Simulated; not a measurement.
The gradient vanishes at this geometry of SiCl2.

```xyz
3

Si     0.0000     0.0000     0.0000
Cl     0.0000     0.0000     2.2122
Cl     0.0000     0.0000    -2.2122
```
Charge 0, spin multiplicity 1.

Q: Is this stationary point a minimum or a saddle point for PBE/def2-TZVP, restricted? Give the evidence from the Hessian.

A: Saddle of order 2, 221i, 221i cm⁻¹. Modes (cm⁻¹): 221i, 221i, 294, 418. The lowest imaginary mode moves mainly Si1. Stepping along it and relaxing lowers the energy by 37.2 kcal/mol: the bonds are kept, in a shape that is bent, 102° (that point against this one: Cl–Si 2.10 against 2.21 Å; sorted bond angles differing by up to 78°), and the point group is then C2v (minimum).
